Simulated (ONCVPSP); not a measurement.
## radon (Rn): excitation energies, all-electron against ONCV

radon (Rn), optimised norm-conserving Vanderbilt (ONCV), made with ONCVPSP 4.0.1 (Wu-Cohen, scalar-relativistic). Core [Xe] 4f14, reference 5d10 6s2 6p5.75 (charge +0.25). Waves: 6s: rc 1.65 bohr, ncon 4, nbas 9, qcut 3.5 1/bohr, 2 projectors, debl 2.2 Ha; 6p: rc 1.70 bohr, ncon 3, nbas 6, qcut 5 1/bohr, 2 projectors, debl 1.2 Ha; 5d: rc 1.05 bohr, ncon 3, nbas 7, qcut 8.5 1/bohr, 2 projectors, debl 1.6 Ha; f scattering state at 0.38 Ha: rc 1.50 bohr, ncon 3, nbas 7, qcut 8.6 1/bohr, 2 projectors, debl 1.3 Ha. Local part: polynomial inside 0.80 bohr (lpopt 5, dvloc0 0 Ha). Core correction: Teter function, fcfact 2.75, rcfact 1.2.

In the d channel the program set the typed energies aside and used -1.781, 0.250 Ha.

Energies are relative to the spin-unpolarised reference configuration 5d10 6s2 6p5.75; without spin polarisation the order of configurations can differ from experiment.

```json
{"valence configuration": "5d10 6s2 6p6", "charge": "0", "ΔE all-electron (eV)": "-2.179", "error AE − PS (meV)": "+1.6"}
{"valence configuration": "5d10 6s2 6p5", "charge": "+1", "ΔE all-electron (eV)": "9.605", "error AE − PS (meV)": "-6.6"}
```

(1) What are ΔE and the potential's error for 5d10 6s2 6p4?

(2) What are ΔE and the potential's error for 5d9 6s2 6p6?

Levels in the configuration 5d9 6s2 6p6:

```
level  all-electron (eV)  pseudo (eV)
   5d            -60.562      -61.087
   6s            -32.993      -33.046
   6p            -17.243      -17.204
```

Note: ghosts flagged at negative energy: s at -579.7 eV, p at -101.5 eV, f at -1823.5 eV; GHOST(+) flagged for s at 18.1 eV, p at 279.9 eV. A true bound ghost makes a file unfit for plane-wave use.

Answers

(1) ΔE = 30.046 eV all-electron; the error (AE − PS) is -20 meV.

(2) ΔE = 51.049 eV all-electron; the error (AE − PS) is -286 meV.

Run time: the ONCVPSP run behind this took 4.6 s (wall time) on one thread (processor not recorded).
